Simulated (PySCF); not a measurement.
A PySCF script (with the pyscf-properties extension) for the NMR shieldings of `C=C[C@@H]1COC[C@@H]1BBr`, C6H10BBrO, on a GFN2-xTB geometry:

```python
import basis_set_exchange as bse
import numpy as np
from pyscf import gto, dft
from pyscf.prop import nmr

atoms = """
C     1.688845    2.011021   -0.436934
C     0.969988    0.914422   -0.588169
C     0.618898   -0.026169    0.521919
C     0.849945   -1.508540    0.135140
O    -0.399585   -2.161341    0.168390
C    -1.180033   -1.486258    1.121402
C    -0.903447    0.011595    0.881351
B    -1.755244    0.613778   -0.311779
Br   -2.219678    2.413970   -0.299209
H     2.083822    2.302127    0.522847
H     1.906974    2.668188   -1.260708
H     0.580040    0.642535   -1.562319
H     1.210027    0.227016    1.405810
H     1.254613   -1.622126   -0.872865
H     1.541929   -1.977839    0.848202
H    -2.220334   -1.774012    0.964669
H    -0.876910   -1.769955    2.141165
H    -1.036202    0.578021    1.808069
H    -2.123452   -0.047184   -1.205609
"""
names = dict.fromkeys(["C", "O", "B", "Br", "H"], "pcSseg-1")
basis = {el: gto.basis.parse(bse.get_basis(n, elements=[el], fmt="nwchem")) for el, n in names.items()}
mol = gto.M(atom=atoms, basis=basis, charge=0, verbose=0)
mf = dft.RKS(mol, xc="PBE0")
mf.grids.level = 2
mf.grids.alignment = dft.numint.BLKSIZE   # the property module wants whole blocks of grid points
mf.conv_tol = 1e-9
mf.kernel()

calc = nmr.RKS(mf)   # GIAO
C = mf.mo_coeff
Co = C[:, mf.mo_occ > 0]
resp = mf.gen_response(singlet=True, hermi=2)
def vind(x):   # induced exchange potential for any number of trial vectors
    d = np.einsum("pi,xij,qj->xpq", C, 2 * x.reshape(-1, C.shape[1], Co.shape[1]), Co, optimize=True)
    return np.einsum("xpq,pi,qj->xij", resp(d - d.transpose(0, 2, 1)), C, Co, optimize=True).ravel()
mo1, _ = nmr.rhf.solve_mo1(calc, with_cphf=vind)
sigma = calc.kernel(mo1)
for i, s in enumerate(sigma):   # ppm
    w = np.linalg.eigvalsh((s + s.T) / 2)
    print("%2d %-2s iso %8.1f  s11 %8.1f  s22 %8.1f  s33 %8.1f" % (i, mol.atom_pure_symbol(i), w.mean(), *w))
```

Task: What are the results?

Result: 
```
 0 C  iso     63.4  s11    -50.6  s22     81.4  s33    159.3
 1 C  iso     37.1  s11    -85.6  s22     45.9  s33    150.9
 2 C  iso    130.6  s11    104.4  s22    139.2  s33    148.2
 3 C  iso    109.5  s11     68.7  s22    101.0  s33    158.9
 4 O  iso    264.3  s11    181.6  s22    250.9  s33    360.3
 5 C  iso    112.4  s11     69.3  s22    106.2  s33    161.8
 6 C  iso    132.7  s11    108.2  s22    140.1  s33    149.8
 7 B  iso     16.9  s11    -47.4  s22    -11.3  s33    109.3
 8 Br iso   1969.5  s11   1259.9  s22   1901.8  s33   2746.8
 9 H  iso     26.2  s11     22.0  s22     26.0  s33     30.7
10 H  iso     26.4  s11     22.5  s22     25.9  s33     30.7
11 H  iso     26.3  s11     22.2  s22     26.9  s33     29.9
12 H  iso     28.5  s11     24.8  s22     27.4  s33     33.1
13 H  iso     27.8  s11     23.7  s22     27.0  s33     32.7
14 H  iso     27.5  s11     22.4  s22     27.1  s33     33.2
15 H  iso     27.4  s11     23.2  s22     26.2  s33     32.8
16 H  iso     27.9  s11     22.4  s22     27.0  s33     34.3
17 H  iso     29.3  s11     25.7  s22     29.4  s33     32.9
18 H  iso     24.1  s11     20.2  s22     24.0  s33     28.2
```

These numbers come from an equivalent density-fitted implementation of the same equations, which agrees with the script to about 0.01 ppm for H and up to a few tenths of a ppm for heavy atoms, so last digits may differ.

Relativistic effects, spin–orbit coupling among them, are left out; they matter for Br and for the light atoms bonded to it.

Size and cost of the density-fitted run: 227 basis functions, 94 s wall time on 1 thread of an Arm Neoverse N1, shared host; peak memory 0.96 GiB.
